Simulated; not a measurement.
The numbers below are computed, except where a source is named.
Kinetic energies: the exact non-interacting value of the Kohn-Sham orbitals and orbital-free approximations, as 100 (|E| - |E exact|)/|E exact|, negative where the magnitude is too small. Species: Mt4+ [Rn] 5f14 6d5; Mg [Ne] 3s2; Xe39+ [Ne] 3s2 3p3; Br2+ [Ar] 3d10 4s2 4p3; Mg+ [Ne] 3s1. Code: a radial shooting solver on a logarithmic mesh with Libxc functionals. Model: non-relativistic Kohn-Sham, LDA (Slater exchange, Perdew-Wang correlation), spin-polarised, spherical densities, point nucleus. Every spin shell is full or empty, so the densities are truly spherical. Functionals are evaluated on that one density, not self-consistently.

functional          Mt4+       Mg    Xe39+     Br2+      Mg+
exact (hartree)  38365.2  198.540  5917.69  2567.20  198.278
Thomas-Fermi       -4.17    -7.95    -6.65    -5.95    -7.95
von Weizsacker    -68.12   -33.93   -49.22   -53.22   -33.78
TF + vW           +27.71   +58.12   +44.14   +40.83   +58.27
TF + vW/5          +2.21    +5.27    +3.51    +3.41    +5.30
LC94               +0.04    +0.03    -0.28    +0.01    +0.04
APBEK              +0.05    +0.17    -0.20    +0.08    +0.18
revAPBEK           +0.17    +0.60    +0.06    +0.30    +0.60
Perdew 92          -0.62    -0.59    -0.99    -0.74    -0.57
Pearson            -0.75    -2.01    -1.60    -1.11    -2.01
LKT               +14.17   +33.91   +24.23   +22.00   +34.06
PG1               +11.01   +27.67   +19.32   +17.39   +27.83
Ernzerhof          -0.45    +0.14    -0.51    -0.40    +0.20

Cost: 5 timed runs behind this took 0.16 to 0.49 s of wall time each (median 0.19 s), on one thread (processor not recorded).
